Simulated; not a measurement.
Reaction (substitution at a C–O bond): `[Li][O]C(C)(C)C` + `[CH3][GeH]([NH2])[F]` → `[CH3][GeH]([F])[NH]C(C)(C)C` + `[Li][OH]`

Isolated molecules relaxed with PBE0-D4/def2-TZVP; ΔE leaves out vibrations. CCSD(T)/CBS is the MP2 limit (def2-TZVPP, def2-QZVPP) plus CCSD(T) − MP2 in def2-TZVPP, frozen cores. DFT in def2-TZVPP. B3LYP here is the variant with VWN-RPA as its local correlation; programs differ in this. HSE06 is defined as in plane-wave codes. For Ge, Li outer-core shells are correlated without core-valence functions, which leaves a few kJ/mol of doubt a bond. Scalar relativity is left out up to krypton. One conformer a species, not always the lowest.

`[Li][O]C(C)(C)C`:

Cartesian coordinates in Å:
```
Li -0.226 -1.866 2.531
O -0.113 -0.930 1.261
C -0.014 -0.117 0.158
C 1.363 0.553 0.129
C -1.097 0.965 0.213
C -0.197 -0.946 -1.116
H 2.143 -0.213 0.095
H 1.486 1.212 -0.736
H 1.504 1.143 1.038
H -2.085 0.496 0.240
H -0.978 1.560 1.122
H -1.056 1.637 -0.649
H -1.175 -1.433 -1.102
H -0.126 -0.337 -2.022
H 0.570 -1.724 -1.162
```

`[CH3][GeH]([NH2])[F]`:

Cartesian coordinates in Å:
```
C 0.847 0.590 -1.062
Ge 0.046 -0.644 0.189
N -0.925 0.257 1.432
F -0.991 -1.681 -0.778
H 1.385 0.041 -1.835
H 0.069 1.189 -1.538
H 1.540 1.256 -0.546
H 0.989 -1.610 0.918
H -1.355 -0.309 2.149
H -1.604 0.911 1.071
```

`[CH3][GeH]([F])[NH]C(C)(C)C`:

Cartesian coordinates in Å:
```
C -1.224 -0.797 -3.097
Ge -0.690 0.432 -1.702
F 0.765 1.239 -2.282
N -0.331 -0.512 -0.196
C 0.315 0.010 1.011
C 1.835 0.035 0.848
C -0.191 1.419 1.283
C -0.064 -0.901 2.174
H -0.444 -1.545 -3.252
H -2.153 -1.301 -2.827
H -1.373 -0.253 -4.030
H -1.652 1.593 -1.425
H -0.028 -1.457 -0.390
H 2.117 0.670 0.005
H 2.216 -0.973 0.657
H 2.324 0.412 1.750
H 0.227 1.793 2.220
H -1.281 1.434 1.362
H 0.111 2.112 0.492
H 0.404 -0.567 3.104
H -1.148 -0.914 2.312
H 0.266 -1.927 1.984
```

`[Li][OH]`:

Cartesian coordinates in Å:
```
Li -0.803 -1.041 0.360
O 0.122 0.158 -0.055
H 0.681 0.883 -0.306
```

**Question.** Is it downhill or uphill in electronic energy at CCSD(T)/CBS, and by how much? (An estimate is asked.)

**Answer.** Computed: Downhill: ΔE = -3.1 kJ/mol.

**Question.** What do these levels give: r2SCAN-D4, B3LYP-D4, CAM-B3LYP-D4, B2PLYP, PBE0, B3LYP, HSE06, BHLYP, HF/def2-SVP, CCSD(T)/def2-SVP, HF/def2-TZVPP, HF/CBS(def2)? (An estimate is asked.)

**Answer.** Computed: r2SCAN-D4 7.3, B3LYP-D4 4.6, CAM-B3LYP-D4 5.2, B2PLYP 9.6, PBE0 11.3, B3LYP 17.3, HSE06 11.5, BHLYP 15.2, HF/def2-SVP 30.0, CCSD(T)/def2-SVP 12.9, HF/def2-TZVPP 21.5, HF/CBS(def2) 22.0 kJ/mol.

Largest T1 diagnostic among the species: 0.013.

At CCSD(T), def2-SVP lies +16.0 kJ/mol from the extrapolated value and def2-TZVPP +4.0 kJ/mol. Leaving LDA and LC-ωPBE aside and taking each functional with its dispersion term where it has one, the values, not all of them listed here, spread over 8.4 kJ/mol, from ωB97M-V to B97M-V. LDA lies −9.7 kJ/mol from PBE without D4. The D4 term adds −12.7 kJ/mol with B3LYP and −7.6 kJ/mol with PBE0; it sums over pairs of atoms, weighted by their polarisabilities, and B3LYP, whose exchange is more repulsive, gets the larger term.

Wall-clock times of runs on species here (3 to 22 atoms): PBE0-D4/def2-TZVPP single point (4 runs), 0.51 to 3.3 s each on 2 to 6 threads, plus one NVIDIA H100 GPU for one of the runs; CCSD(T)/def2-QZVPP single point, 3.2 s on 2 threads; r2SCAN-D4/def2-TZVPP single point (4 runs), 1.4 to 5.5 s each on 2 to 6 threads, plus one NVIDIA H100 GPU for one of the runs; CCSD(T)/def2-SVP single point (4 runs), 0.4 to 9.5 s each on 2 to 6 threads, plus one NVIDIA H100 GPU for one of the runs; MP2/def2-QZVPP single point (3 runs), 7 to 32 s each on 4 to 6 threads, plus one NVIDIA H100 GPU for one of the runs; PBE0-D4/def2-TZVP vibrational analysis (3 runs), 5.5 s to 3.9 min each on 2 to 4 threads. They ran on various AMD EPYC and Arm Neoverse processors (where recorded). Some hosts and some GPUs were shared with other jobs. The program was a development build.
